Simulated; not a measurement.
Reactions of `[BH2][GaH][OH]`.

Gas-phase electronic energies from the program, PBE0-D4/def2-TZVP geometries. CCSD(T)/CBS is the MP2 limit (def2-TZVPP, def2-QZVPP) plus CCSD(T) − MP2 in def2-TZVPP, frozen cores. This one scheme is used for every species, atoms too. Double bonds are as drawn, so ΔE can hold a change between cis and trans. DFT in def2-TZVPP. Open shells (•) are unrestricted, without spin–orbit coupling. Spin–orbit coupling would lower the free atoms: a little for B, O; clearly for Ga. Bonds to Ga are less sure, by a few kJ/mol each and by 10 to 20 or more in all where they break to atoms, as the def2 sets lack core-valence functions. Scalar relativity is left out up to krypton. Each species was taken in one conformer, which may not be the lowest.

```
                                                              reaction  CCSD(T)/CBS(def2) (kJ/mol)
              `[BH2][GaH][OH]` + `C[SiH3]` → `[BH2][GaH][SiH2]C` + H₂O                          48
        `[BH2][GaH][OH]` + `C[SiH2]F` → `[BH2][GaH][CH2][SiH2]F` + H₂O                           ?
    `[BH2][GaH][OH]` + `B/C=C/[SiH3]` → `[BH2][GaH][SiH3]` + `B/C=C/O`                          72
                               `[BH2][GaH][OH]` → B• + Ga• + 4 H• + O•                           ?
                    `[BH2][GaH][OH]` + `CCO` → `[BH2][GaH][O]CC` + H₂O                          -6
              `[BH2][GaH][OH]` + `OC(F)Cl` → `BOC(F)Cl` + `[OH][GaH2]`                        -140
    `[BH2][GaH][OH]` + `CCOC(F)(F)F` → `[BH2][GaH][O]CC` + `OC(F)(F)F`                          14
              `[BH2][GaH][OH]` + `CC(N)=O` → `BNC(C)=O` + `[OH][GaH2]`                           ?
                        `[BH2][GaH][OH]` + H–F → `[BH2][GaH][F]` + H₂O                         -31
`[BH2][GaH][OH]` + `[SiH3]N[SiH3]` → `BN([SiH3])[SiH3]` + `[OH][GaH2]`                        -141
```

Question: Fill in the missing values. (An estimate is asked.)

Answer: the program gave: `[BH2][GaH][OH]` + `C[SiH2]F` → `[BH2][GaH][CH2][SiH2]F` + H₂O: +56.9 kJ/mol; `[BH2][GaH][OH]` → B• + Ga• + 4 H• + O•: +2094.9 kJ/mol; `[BH2][GaH][OH]` + `CC(N)=O` → `BNC(C)=O` + `[OH][GaH2]`: -133.5 kJ/mol.

Largest T1 diagnostic: 0.015, for `[OH][GaH2]`.

Wall times of runs on species here (2 to 13 atoms): PBE0-D4/def2-TZVPP single point (22 runs), 0.15 to 5.5 s each on 2 to 4 threads, plus one NVIDIA H100 GPU for 2 of the runs; MP2/def2-QZVPP single point (16 runs), 7 to 41 s each on 2 to 4 threads, plus one NVIDIA H100 GPU for 2 of the runs; PBE0-D4/def2-TZVP relaxation (22 runs), 0.76 s to 2.2 min each on 2 to 4 threads, plus one NVIDIA H100 GPU for 2 of the runs; PBE0-D4/def2-TZVP vibrational analysis (18 runs), 0.8 s to 3.5 min each on 2 to 4 threads, plus one NVIDIA H100 GPU for one of the runs. They ran on various AMD EPYC, Arm Neoverse and Intel Xeon processors (where recorded). Some hosts and some GPUs were shared with other jobs. The program was a development build.
